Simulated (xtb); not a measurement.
C₆H₁₈Si₂, charge -2, singlet, geometry from GFN2-xTB of the parent state (a state made from the parent by changing its charge); GFN1-xTB run with xtb 6.7.1.

xtb was given this input:
```
$ xtb mol.xyz --gfn 1 --chrg -2 --uhf 0 --json

# file mol.xyz
26

C     -1.79159512    -0.93833522    -1.43386400
Si    -1.06917934    -0.43040656     0.29206537
C     -2.05352088     1.17845297     0.74075825
C     -2.19415968    -1.69311633     1.38783223
Si     1.06917934     0.43040656    -0.29206537
C      1.79159512     0.93833522     1.43386400
C      2.19415968     1.69311633    -1.38783223
C      2.05352088    -1.17845297    -0.74075825
H     -1.34065649    -1.86662374    -1.77694072
H     -1.58347434    -0.18401365    -2.18775524
H     -2.86840908    -1.09220699    -1.40919480
H     -3.13103171     1.02806535     0.72642940
H     -1.78877979     1.52137041     1.73833907
H     -1.82434390     1.98784441     0.05298029
H     -3.26341194    -1.60467754     1.18361219
H     -1.91785052    -2.73175231     1.20052682
H     -2.05747268    -1.51800319     2.45594903
H      2.86840908     1.09220699     1.40919480
H      1.34065649     1.86662374     1.77694072
H      1.58347434     0.18401365     2.18775524
H      2.05747268     1.51800319    -2.45594903
H      1.91785052     2.73175231    -1.20052682
H      3.26341194     1.60467754    -1.18361219
H      1.78877979    -1.52137041    -1.73833907
H      1.82434390    -1.98784441    -0.05298029
H      3.13103171    -1.02806535    -0.72642940
```

What does xtb print? Leave out banner, timings and long lists.


```
   ID    Z sym.   atoms
    1    6 C      1, 3, 4, 6-8
    2   14 Si     2, 5
    3    1 H      9-26

           -------------------------------------------------
          |                Calculation Setup                |
           -------------------------------------------------

           -------------------------------------------------
          |                 G F N 1 - x T B                 |
           -------------------------------------------------

          ...................................................
          :                      SETUP                      :
          :.................................................:
          :  # basis functions                  80          :
          :  # atomic orbitals                  78          :
          :  # shells                           54          :
          :  # electrons                        52          :
          :  # halogen bonds                     0          :
          :  max. iterations                   250          :
          :  Hamiltonian                  GFN1-xTB          :
          :  restarted?                      false          :
          :  GBSA solvation                  false          :
          :  PC potential                    false          :
          :  electronic temp.          300.0000000     K    :
          :  accuracy                    1.0000000          :
          :  -> integral cutoff          0.2500000E+02      :
          :  -> integral neglect         0.1000000E-07      :
          :  -> SCF convergence          0.1000000E-05 Eh   :
          :  -> wf. convergence          0.2000000E-04 e    :
          :  Broyden damping             0.4000000          :
          :  net charge                         -2          :
          :  unpaired electrons                  0          :
          ...................................................

 iter      E             dE          RMSdq      gap      omega  full diag
   1    -26.6399363 -0.266399E+02  0.788E+00    2.09       0.0  T
   2    -26.6513305 -0.113942E-01  0.474E+00    2.02       1.0  T
   3    -26.6528175 -0.148701E-02  0.468E-01    2.05       1.0  T
   4    -26.6544316 -0.161410E-02  0.123E-01    2.07       1.0  T
   5    -26.6545181 -0.865015E-04  0.805E-02    2.07       1.0  T
   6    -26.6545814 -0.632248E-04  0.430E-02    2.08       1.0  T
   7    -26.6546247 -0.433379E-04  0.157E-02    2.09       1.3  T
[...]
         :: total energy             -26.311323572511 Eh    ::
[...]
     #   Z sym  total        # sym  WBO       # sym  WBO       # sym  WBO
 ---------------------------------------------------------------------------
     1   6 C    3.948 --     2 Si   0.989    11 H    0.965    10 H    0.963
                             9 H    0.963
     2  14 Si   4.709 --     5 Si   1.405     3 C    0.989     1 C    0.989
                             4 C    0.900
     3   6 C    3.948 --     2 Si   0.989    12 H    0.965    13 H    0.963
                            14 H    0.963
     4   6 C    3.896 --    15 H    0.966    17 H    0.966    16 H    0.966
                             2 Si   0.900
     5  14 Si   4.709 --     2 Si   1.405     8 C    0.989     6 C    0.989
                             7 C    0.900
     6   6 C    3.948 --     5 Si   0.989    18 H    0.965    20 H    0.963
                            19 H    0.963
     7   6 C    3.896 --    23 H    0.966    21 H    0.966    22 H    0.966
                             5 Si   0.900
     8   6 C    3.948 --     5 Si   0.989    26 H    0.965    24 H    0.963
                            25 H    0.963
     9   1 H    1.009 --     1 C    0.963
    10   1 H    1.018 --     1 C    0.963
    11   1 H    1.008 --     1 C    0.965
    12   1 H    1.007 --     3 C    0.965
    13   1 H    1.010 --     3 C    0.963
    14   1 H    1.018 --     3 C    0.963
    15   1 H    1.005 --     4 C    0.966
    16   1 H    1.024 --     4 C    0.966
    17   1 H    1.024 --     4 C    0.966
    18   1 H    1.008 --     6 C    0.965
    19   1 H    1.009 --     6 C    0.963
    20   1 H    1.018 --     6 C    0.963
    21   1 H    1.024 --     7 C    0.966
    22   1 H    1.024 --     7 C    0.966
    23   1 H    1.005 --     7 C    0.966
    24   1 H    1.010 --     8 C    0.963
    25   1 H    1.018 --     8 C    0.963
    26   1 H    1.007 --     8 C    0.965
 ---------------------------------------------------------------------------

Topologies differ in total number of bonds
Writing topology from bond orders to xtbtopo.mol

 dipole moment from electron density (au)
     X       Y       Z
   0.0000   0.0000  -0.0000  total (Debye):    0.000

           -------------------------------------------------
          | TOTAL ENERGY              -26.311323572511 Eh   |
          | GRADIENT NORM               0.054772897573 Eh/α |
          | HOMO-LUMO GAP               2.099435038397 eV   |
           -------------------------------------------------

normal termination of xtb
```
